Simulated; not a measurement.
Polarisabilities and homonuclear dispersion coefficients (atomic units). All-electron calculation, non-relativistic Kohn-Sham, exchange-only LDA, spin-polarised, spherical densities, point nucleus; open shells are filled with parallel spins first (spin-orbit coupling, left out, can overturn this in heavy ions). Program: a radial shooting solver on a logarithmic mesh with Libxc functionals. Response by self-consistent Sternheimer equations with the Hartree and adiabatic exchange-only LDA kernel. For heavy and open-shell atoms this level of theory can miss by tens of per cent. "Uncoupled" leaves out the induced potential. Quadrupole and octupole values are given only where no p, d or f shell is open. The Sternheimer factor gamma scales a distant field gradient at the nucleus by 1 - gamma.

Sn: configuration [Kr] 4d10 5s2 5p2; alpha1 (bohr^3) 68.43; alpha1, uncoupled 103.5; C6 773.6; recommended alpha1 53 +/- 6
B+: configuration [He] 2s2; alpha1 (bohr^3) 10.95; alpha1, uncoupled 20.98; alpha2 (bohr^5) 32.40; alpha3 (bohr^7) 212.6; C6 30.11; C8 597.8; Sternheimer gamma 0.585
Cd3+: configuration [Kr] 4d9; alpha1 (bohr^3) 3.751; alpha1, uncoupled 5.593; C6 16.72
Si3+: configuration [Ne] 3s1; alpha1 (bohr^3) 6.744; alpha1, uncoupled 8.066; alpha2 (bohr^5) 13.22; alpha3 (bohr^7) 50.39; C6 12.39; C8 164.0; Sternheimer gamma -1.38
Ga+: configuration [Ar] 3d10 4s2; alpha1 (bohr^3) 18.25; alpha1, uncoupled 33.18; alpha2 (bohr^5) 87.39; alpha3 (bohr^7) 775.5; C6 93.44; C8 2641; Sternheimer gamma -7.13
Rh+: configuration [Kr] 4d8; alpha1 (bohr^3) 14.41; alpha1, uncoupled 22.33; C6 90.04
P3+: configuration [Ne] 3s2; alpha1 (bohr^3) 6.504; alpha1, uncoupled 11.23; alpha2 (bohr^5) 14.01; alpha3 (bohr^7) 48.99; C6 16.17; C8 224.3; Sternheimer gamma -0.711
C2+: configuration [He] 2s2; alpha1 (bohr^3) 4.263; alpha1, uncoupled 8.158; alpha2 (bohr^5) 5.723; alpha3 (bohr^7) 19.73; C6 6.585; C8 64.46; Sternheimer gamma 0.449

Recommended values: Schwerdtfeger and Nagle, table of static dipole polarisabilities (2023 update), measured or computed.

Beside tabulated values, note that relativity, absent from the non-relativistic runs, is large for the heavy elements.

Timing: 8 timed runs behind this needed 0.17 to 1.5 s of wall time each (median 0.58 s), on one thread (processor not recorded).
